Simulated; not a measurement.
# Worked example: GeH2(CH3)Br + C2H5Mg → GeH2(CH3) + C2H5BrMg

Species: GeH2(CH3)Br, singlet; C2H5Mg `C[CH2][Mg]`, doublet; GeH2(CH3), doublet; C2H5BrMg `C[CH2][Mg][Br]`, singlet. A radical takes Br: the energy is the difference in strength between the Ge–Br bond broken and the Mg–Br bond made.

Shapes, held fixed at every level: PBE0-D4/def2-TZVP. Programs: an electronic-structure code. The zero-point and thermal change to 298 K, harmonic and unscaled (PBE0-D4/def2-TZVP), is -1.8 kJ/mol.

At CCSD(T)/def2-TZVPP; 1 Eh = 2625.50 kJ/mol:

```
    species   energy (Eh)
GeH2(CH3)Br  -4689.399232
     C2H5Mg   -278.841500
  GeH2(CH3)  -2116.594407
   C2H5BrMg  -2851.664364
```

Work out ΔH(298 K) of the reaction at this level.


1. Products less reactants: (-2116.594407) + (-2851.664364) − [(-4689.399232) + (-278.841500)] = -0.018039 Eh = -47.4 kJ/mol.
2. With the thermal change: -47.4 + (-1.8) = -49.2 kJ/mol.

Other levels give -67.5 (CCSD(T)/def2-SVP) to -37.6 kJ/mol (PBE-D4/def2-TZVPP). No measured value is set beside it here. Open shells run unrestricted. Relativity is left out for Br, Ge. Outer-core shells of Br, Ge, Mg are correlated in most correlated rows, in sets that cover them unevenly.

Time and hardware: 32 timed runs behind this (inputs of 7 to 9 atoms) took 1.7 s to 1.7 min of wall time each (median 5.8 s), on 2 to 4 threads of Arm Neoverse V2 or Intel Xeon Platinum 8175M (where recorded). Some hosts were shared, so the times are rough. The program was a development build.
